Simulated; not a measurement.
Mt I, 109 electrons, occupied as [Rn] 5f14 6d7 7s1 7d1 (a chosen configuration; the ground configuration is not known).

Method: Dirac Kohn-Sham, PBEsol, spin-unpolarised, spherical densities, finite nucleus; open shells fill j = l - 1/2 first; Fermi nuclear charge, rms radius 6.02 fm (estimated from 0.836 A^(1/3) + 0.57 fm); computed with a radial shooting solver on a logarithmic mesh with Libxc functionals.

Energy parts (eV):
total: -1195669.38
kinetic: 1656299.04
electron-nucleus: -3264405.64
Hartree: 430255.47
exchange-correlation: -17818.25

Orbitals (lengths in bohr, moments of r in powers of bohr; <r^-3> diverges for s and p1/2; r(90%) holds 90 % of the orbital's charge):
| orbital | occ. | eigenvalue (eV) | <r^-3> | r(90%) | <1/r> | <r> |
|---|---|---|---|---|---|---|
| 1s1/2 | 2 | -177732.7 | - | 0.0196 | 173.5 | 0.01035 |
| 2s1/2 | 2 | -35631.03 | - | 0.0684 | 46.04 | 0.04246 |
| 2p1/2 | 2 | -34680.37 | - | 0.0579 | 46.51 | 0.03320 |
| 2p3/2 | 4 | -25389.30 | 66660 | 0.0751 | 27.82 | 0.04605 |
| 3s1/2 | 2 | -9469.052 | - | 0.167 | 16.25 | 0.1121 |
| 3p1/2 | 2 | -9005.521 | - | 0.159 | 16.27 | 0.1039 |
| 3p3/2 | 4 | -6773.792 | 17870 | 0.190 | 11.29 | 0.1268 |
| 3d3/2 | 4 | -6043.367 | 3233 | 0.169 | 11.20 | 0.1082 |
| 3d5/2 | 6 | -5648.653 | 2204 | 0.177 | 10.41 | 0.1145 |
| 4s1/2 | 2 | -2658.780 | - | 0.345 | 6.932 | 0.2408 |
| 4p1/2 | 2 | -2433.849 | - | 0.343 | 6.852 | 0.2364 |
| 4p3/2 | 4 | -1805.228 | 5167 | 0.402 | 5.156 | 0.2787 |
| 4d3/2 | 4 | -1453.213 | 909.6 | 0.399 | 4.989 | 0.2704 |
| 4d5/2 | 6 | -1348.706 | 598.3 | 0.415 | 4.709 | 0.2818 |
| 4f5/2 | 6 | -885.7486 | 161.2 | 0.399 | 4.492 | 0.2615 |
| 4f7/2 | 8 | -855.3637 | 146.8 | 0.406 | 4.387 | 0.2669 |
| 5s1/2 | 2 | -668.8775 | - | 0.675 | 3.193 | 0.4793 |
| 5p1/2 | 2 | -569.9970 | - | 0.693 | 3.089 | 0.4883 |
| 5p3/2 | 4 | -394.0587 | 1437 | 0.812 | 2.430 | 0.5731 |
| 5d3/2 | 4 | -249.6607 | 225.6 | 0.882 | 2.222 | 0.6109 |
| 5d5/2 | 6 | -224.3749 | 145.0 | 0.920 | 2.106 | 0.6373 |
| 6s1/2 | 2 | -116.1363 | - | 1.42 | 1.386 | 1.003 |
| 6p1/2 | 2 | -82.3272 | - | 1.54 | 1.270 | 1.082 |
| 5f5/2 | 6 | -56.9631 | 27.11 | 1.17 | 1.700 | 0.7684 |
| 5f7/2 | 8 | -52.0486 | 24.13 | 1.20 | 1.654 | 0.7881 |
| 6p3/2 | 4 | -48.9206 | 251.9 | 1.91 | 0.9836 | 1.329 |
| 7s1/2 | 1 | -12.6865 | - | 3.73 | 0.4957 | 2.572 |
| 6d3/2 | 4 | -12.3970 | 21.71 | 2.80 | 0.7026 | 1.841 |
| 6d5/2 | 3 | -10.0922 | 12.70 | 3.04 | 0.6479 | 1.988 |
| 7d3/2 | 1 | -0.7124 | 0.2233 | 15.4 | 0.1120 | 10.53 |
| 7d5/2 | 0 | -0.6870 | 0.1540 | 15.7 | 0.1088 | 10.80 |

The highest occupied level is 7d3/2 at -0.712 eV. The electron density at the nucleus is 2.67e+07 e/bohr^3.

Cost: the calculation behind this needed 0.3 s of wall time on one thread (processor not recorded).
